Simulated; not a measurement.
Results of a calculation; reference values are marked as such.
Effect of the nuclear size on the nobelium ion No74+, [Ar] 3d10. Level of theory: Dirac Kohn-Sham, LDA (Slater exchange, Perdew-Wang correlation), spin-unpolarised, spherical densities, finite nucleus; Fermi nuclear charge, rms radius 5.9 fm (a radial shooting solver on a logarithmic mesh with Libxc functionals). The rms radius is varied about that value; shifts are against it.

\begin{tabular}{lrrrrrrrrr}
rms radius (fm) & total energy shift (eV) & density at nucleus (e/bohr^3) & 1s1/2 shift (meV) & 2s1/2 shift (meV) & 3s1/2 shift (meV) & 3p1/2 shift (meV) & 3d5/2 shift (meV) & 4s1/2 (empty) shift (meV) & 4p1/2 (empty) shift (meV) \\ \hline
4.9787 & -279 & 1.611e+07 & -106000 & -20100 & -5090 & -679 & 114 & -1840 & -262 \\
5.4388 & -141 & 1.511e+07 & -53600 & -10200 & -2570 & -344 & 57.8 & -931 & -133 \\
5.8989 & 0 & 1.424e+07 & 0.000 & 0.000 & 0.000 & 0.000 & 0.000 & 0.000 & 0.000 \\
6.4062 & 159 & 1.341e+07 & 60400 & 11500 & 2900 & 390 & -65.2 & 1050 & 151 \\
6.9489 & 334 & 1.264e+07 & 127000 & 24000 & 6070 & 818 & -137 & 2200 & 316 \\
\end{tabular}

Slopes of the eigenvalues against <r^2> in GHz/fm^2, as finite differences over the two radii next to the reference (eigenvalue slopes, not the field-shift constants of lines): 1s1/2 2410000, 2s1/2 457000, 3s1/2 116000, 3p1/2 15500, 3d5/2 -2600, 4s1/2 (empty) 41800, 4p1/2 (empty) 5980.

Timing: 5 timed runs behind this took 0.1 s of wall time each, on one thread (processor not recorded).
